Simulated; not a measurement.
Two isomers of C2H6BN: A = `B1CCN1`, B = `BN=CC`.

Computed with an electronic-structure code on PBE0-D4/def2-TZVP structures; ΔE is electronic, products minus reactants. CCSD(T)/CBS adds triple-zeta CCSD(T) − MP2 to the extrapolated MP2 energy (def2 sets, frozen cores). DFT in def2-TZVPP. B3LYP here is the variant with VWN-RPA as its local correlation; programs differ in this.

Q: Which is lower in electronic energy at CCSD(T)/CBS, and by how much? (Estimate.)

A: Computed: A, by 4.3 kcal/mol.

Q: Give E(B) − E(A) in kcal/mol with B3LYP, PBE0-D4, MP2/def2-TZVPP, CCSD(T)/def2-SVP, HF/def2-TZVPP, r2SCAN-D4, LDA (SPW92). (Estimate.)

A: Computed: B3LYP -2.1, PBE0-D4 5.1, MP2/def2-TZVPP 5.7, CCSD(T)/def2-SVP 2.2, HF/def2-TZVPP 0.1, r2SCAN-D4 1.2, LDA (SPW92) 6.1. The order is the other way round with B3LYP.

Q: Does the order hold for the free energy at 298.15 K (harmonic terms from PBE0-D4)? (Estimate.)

A: Computed: Yes: G(B) − G(A) = +0.6 kcal/mol.

Largest T1 diagnostic: 0.015.

At CCSD(T), def2-SVP lies −2.1 kcal/mol from the extrapolated value and def2-TZVPP −0.7 kcal/mol. From PBE to PBE0 (25 % exact exchange), in def2-TZVPP and without D4, E(B) − E(A) moves by +3.7 kcal/mol.

Wall times of runs on species here (10 atoms): PBE0-D4/def2-TZVPP single point (2 runs), 1.9 to 2 s each; PBE0-D4/def2-TZVP vibrational analysis (2 runs), 79 s to 1.7 min each. They ran on 2 threads of AMD EPYC 9B14 or Arm Neoverse V2. The hosts were shared, and the program was a development build.
